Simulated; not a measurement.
The numbers below are computed, except where a source is named.
Question: Species: Hs V. Configuration: [Rn] 5f14 6d4. Code: a radial shooting solver on a logarithmic mesh with Libxc functionals. Model: scalar-relativistic Kohn-Sham, Slater X-alpha with alpha = 0.829, spin-polarised, spherical densities, finite nucleus; open shells are filled with parallel spins first (spin-orbit coupling, left out, can overturn this in heavy ions); Fermi nuclear charge, rms radius 5.97 fm (estimated from 0.836 A^(1/3) + 0.57 fm). Some entries of the table are withheld. Estimate them.

orbital,occ.,eigenvalue (hartree),<1/r> (bohr^-1)
1s down,1,-6408.718,170.6
1s up,1,-6408.718,170.6
2s up,1,-1284.715,40.34
2s down,1,-1284.709,40.34
2p up,3,-991.1580,29.88
2p down,3,-991.1524,29.88
3s up,1,-342.3617,14.52
3s down,1,-342.3593,14.52
3p up,3,-263.5192,11.67
3p down,3,-263.5168,11.67
3d up,5,-211.7939,10.58
3d down,5,-211.7898,10.58
4s up,1,-96.95168,6.369
4s down,1,-96.94665,6.369
4p up,3,-71.35179,5.283
4p down,3,-71.34688,5.283
4d up,5,-51.62587,4.743
4d down,5,-51.62021,4.743
4f up,7,-32.74915,4.395
4f down,7,-32.74394,4.395
5s up,1,-25.36102,3.005
5s down,1,-25.35012,3.005
5p up,3,-16.90712,2.490
5p down,3,-16.89684,2.490
5d up,5,-9.84226,2.117
5d down,5,-9.83005,2.118
6s up,1,-5.59682,(1)
6s down,1,-5.53170,(2)
6p up,3,-3.44610,1.030
5f up,7,-3.35198,1.646
6p down,3,-3.32826,1.047
5f down,7,-3.32166,1.658
6d up,4,-1.76169,0.7364
6d down,0,-1.59057,0.7481

Answer: 
(1) 6s up <1/r> (bohr^-1): 1.329
(2) 6s down <1/r> (bohr^-1): 1.341

The calculation behind this took 0.66 s on one thread (processor not recorded).
